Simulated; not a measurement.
Input:

Input:
```yaml
crystal:
  periodic: [false, false, false]
  atoms:
    - {symbol: Cl, position_ang: [-0.00000000, -0.00000000, -1.57411817]}
    - {symbol: H, position_ang: [0.00000000, 0.00000000, 0.00000000]}
    - {symbol: Cl, position_ang: [0.00000000, 0.00000000, 1.57411817]}
basis:
  gaussian:
    orbitals: def2-SVP
total_charge: -1
magnetization: {spin_polarized: false}
correlation: {method: ccsd_t, electrons: outside_noble_gas}
```

### Question
Predict the final energy.

### Answer
-919.66670 Eh (CCSD(T)/def2-SVP). The basis has 41 functions.

It need not be the lowest isomer of its formula.
